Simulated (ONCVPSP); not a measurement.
**PBE ONCV dataset for Pm (Z = 61), scalar-relativistic all-electron reference.**

Pm (Z = 61), optimised norm-conserving Vanderbilt (ONCV), made with ONCVPSP 4.0.1 (PBE, scalar-relativistic). Core [Kr], reference 4d10 4f5 5s2 5p6 6s2. Waves: 5s+6s: rc 2.45 bohr, ncon 4, nbas 7, qcut 4.3 1/bohr, 2 projectors; 5p: rc 2.05 bohr, ncon 4, nbas 8, qcut 8.6 1/bohr, 2 projectors, debl 0.4 Ha; 4d: rc 0.80 bohr, ncon 5, nbas 10, qcut 23.6 1/bohr, 2 projectors, debl 1 Ha; 4f: rc 1.30 bohr, ncon 4, nbas 8, qcut 15.2 1/bohr, 2 projectors, debl 1.7 Ha. Local part: polynomial inside 0.75 bohr (lpopt 5, dvloc0 -1 Ha). Core correction: polynomial model core, fcfact 0.7.

In the p channel the program set the typed energies aside and used -0.833, 0.250 Ha. In the d channel the program set the typed energies aside and used -4.511, 0.250 Ha.

All-electron outer shells of the reference configuration (PBE, scalar-relativistic, ld1.x):

```csv
shell,level (eV),outermost node (bohr),outermost maximum (bohr)
4d,-122.76,0.29,0.60
5s,-41.87,0.70,1.29
5p,-22.67,0.75,1.46
6s,-3.54,1.74,3.72
4f,-2.15,–,0.64
```

Results:

```json
{"Cutoffs needed": "137 Ha and 187 Ha (the cutoffs (Ha) at which the residual kinetic energy of the hardest occupied pseudo-wave falls to 1 and 0.1 mHa per electron)", "Ghost test": "ghosts flagged at negative energy: s at -477.9 eV, p at -245.6 eV; GHOST(+) flagged for s at 67.5 eV; a true bound ghost makes a file unfit for plane-wave use", "Configuration tests": "tests left out (the all-electron energies of this program are off by 10 to 40 meV for near-neutral 4f atoms)", "rms error of d²Exc/dni dnj": "4.83 mHa without and 1.92 mHa with the model core"}
```

Generation and tests took about 6 s on one core of a shared server CPU.
